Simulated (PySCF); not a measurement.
Numbering as in the mapped SMILES `[CH2:1]=[C:2]([F:3])[Si:4]1([CH2:5][SiH3:6])[SiH2:7][O:8][SiH2:9]1`. Hydrogens are named by the atom that carries them. Ha(C1) is cis to F3; Hb(C1) is trans to F3.

PySCF 2.14 calculation with shielding tensors at PBE0/pcSseg-1 (GIAO) and coordinates at the GFN2-xTB level; one computed conformer, relativity neglected, one averaged value for each set of equivalent atoms, no solvent.

Shifts are taken against calculated references (same method and geometry level): 13C (σ = 186.93 ppm), 1H (σ = 31.72 ppm), 29Si (σ = 349.16 ppm) against TMS; CFCl3 for 19F (σ = 170.95 ppm); 17O (σ = 336.08 ppm) vs H2O.

| atoms | nucleus | count | δ (ppm) |
| --- | --- | --- | --- |
| H(C5) | 1H | 2 | 0.14 |
| H(Si6) | 1H | 3 | 4.28 |
| Hb(C1) | 1H | 1 | ? |
| C2 | 13C | 1 | ? |
| Hb(Si7)/Ha(Si9) | 1H | 2 | 5.99 |
| Si6 | 29Si | 1 | -75.6 |
| C1 | 13C | 1 | 112.3 |
| Si7/Si9 | 29Si | 2 | ? |
| C5 | 13C | 1 | -9.7 |
| O8 | 17O | 1 | 58.6 |
| F3 | 19F | 1 | -89.4 |
| Si4 | 29Si | 1 | 19.6 |
| Ha(Si7)/Hb(Si9) | 1H | 2 | 6.00 |
| Ha(C1) | 1H | 1 | ? |

**Question.** Fill in the missing shifts.

**Answer.** 
- C2: 183.2 ppm, fully substituted alkene carbon
- Ha(C1): 5.68 ppm, hydrogen on a terminal =CH2 carbon; a vinylic proton, deshielded by the sp2 carbon and the C=C anisotropy
- Hb(C1): 4.99 ppm, hydrogen on a terminal =CH2 carbon; a vinylic proton, deshielded by the sp2 carbon and the C=C anisotropy
- Si7/Si9: 3.3 ppm, silicon bonded to O, Si, 2 H, in a 4-membered ring

Shifts are as computed. Against solution values, carbons near 30 ppm lie about +3 ppm off and those near 130 ppm about +5 ppm. Of 1211 compounds with measured shifts, 218 miss one by over three times the rms of a fit or turn the order of signals round; such compounds aren't used in these exercises. Unscaled 19F shifts against computed CFCl3 carry errors that often reach 10 to 50 ppm. Experimental scales use liquid or dissolved standards, which lie at an offset from isolated H2O (liquid H2O: subtract about 36 ppm).

Run time: the PBE0/pcSseg-1 NMR shielding run behind this (20 atoms in its input) needed 1.7 min of wall time on one thread of Arm Neoverse N1, with a peak memory of 1.1 GiB. The host was shared with other jobs, which can slow a run.
